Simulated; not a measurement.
Reaction (ligand exchange at a Ga–I bond): `[CH3][Ga]([F])[I]` + H₂S → `[CH3][Ga]([F])[SH]` + HI

Computed with an electronic-structure code on PBE0-D4/def2-TZVP structures; ΔE is electronic, products minus reactants. CBS: MP2 limit from def2 TZ/QZ plus the TZ coupled-cluster correction, frozen cores. This one scheme is used for every species. DFT in def2-TZVPP. HSE06 is defined as in plane-wave codes. Elements past krypton have def2 core potentials. For Ga, I outer-core shells are correlated without core-valence functions, which leaves a few kJ/mol of doubt a bond. Scalar relativity is left out up to krypton. One conformer a species, not always the lowest.

`[CH3][Ga]([F])[I]`:

Cartesian coordinates in Å:
```
C -0.789 0.521 -0.376
Ga 0.741 -0.372 0.426
F 1.624 0.392 1.734
I 1.667 -2.584 -0.189
H -0.643 0.602 -1.454
H -1.688 -0.071 -0.198
H -0.912 1.513 0.057
```

H₂S:

```xyz
3

S     0.556    0.022    0.272
H     0.135   -0.310   -0.958
H    -0.692    0.288    0.686
```

`[CH3][Ga]([F])[SH]`:

```xyz
8

C     0.230   -1.066   -0.552
Ga    0.359    0.739    0.165
F     1.855    1.629   -0.085
S    -1.084    1.948    1.288
H     0.390   -1.037   -1.631
H    -0.742   -1.512   -0.344
H     1.012   -1.686   -0.110
H    -2.020    0.984    1.271
```

HI:

```xyz
2

I     0.237   -0.655    0.404
H    -0.237    0.655   -0.404
```

```tsv
level	ΔE (kJ/mol)	difference from CCSD(T)/CBS
LDA (SPW92)	33.9	-7.7
BLYP-D4	38.0	-3.6
HSE06-D4	41.3	-0.3
PBE-QIDH	42.9	1.3
revPBE	38.7	-2.9
PBE0	40.7	-0.9
BHLYP	43.5	1.9
CAM-B3LYP	38.7	-2.9
HF/def2-SVP	49.4	7.8
MP2/def2-SVP	43.4	1.8
CCSD/def2-SVP	41.4	-0.2
CCSD(T)/def2-TZVPP	38.8	-2.8
HF/def2-QZVPP	50.3	8.7
MP2/def2-QZVPP	45.1	3.5
MP2/CBS(def2)	46.1	4.5
CCSD/CBS(def2)	42.7	1.1
CCSD(T)/CBS	41.6	0
```

Largest T1 diagnostic among the species: 0.013.

From BLYP to BHLYP (50 % exact exchange), in def2-TZVPP and without D4, ΔE moves by +5.4 kJ/mol. Leaving LDA and LC-ωPBE aside and taking each functional with its dispersion term where it has one, the values, not all of them listed here, spread over 10.7 kJ/mol, from B97M-V to BHLYP-D4. LDA lies −3.9 kJ/mol from PBE without D4. In def2-TZVPP, CCSD(T) changes the Hartree–Fock value by −11.0 kJ/mol (the triples alone add −1.0 kJ/mol) and MP2 changes it by −6.5 kJ/mol.

CCSD(T)/CBS has its own doubt, a few kJ/mol and more with outer-core shells, so smaller differences from it don't rank the levels.

Wall-clock times of runs on species here (2 to 8 atoms): BLYP-D4/def2-TZVPP single point (4 runs), 0.2 to 1.7 s each on 2 to 4 threads; LC-wPBE/def2-TZVPP single point (2 runs), 2 to 2.2 s each on 4 threads; BHLYP-D4/def2-TZVPP single point (4 runs), 0.35 to 75 s each on 2 to 4 threads; CCSD(T)/def2-QZVPP single point (2 runs), 2.6 to 8 s each on 2 threads; MP2/def2-QZVPP single point (2 runs), 12 to 14 s each on 4 threads; PBE0-D4/def2-TZVP vibrational analysis (4 runs), 2.9 to 93 s each on 2 to 4 threads. They ran on AMD EPYC 7B13 or Arm Neoverse V1 (where recorded). Some hosts were shared, and the program was a development build.
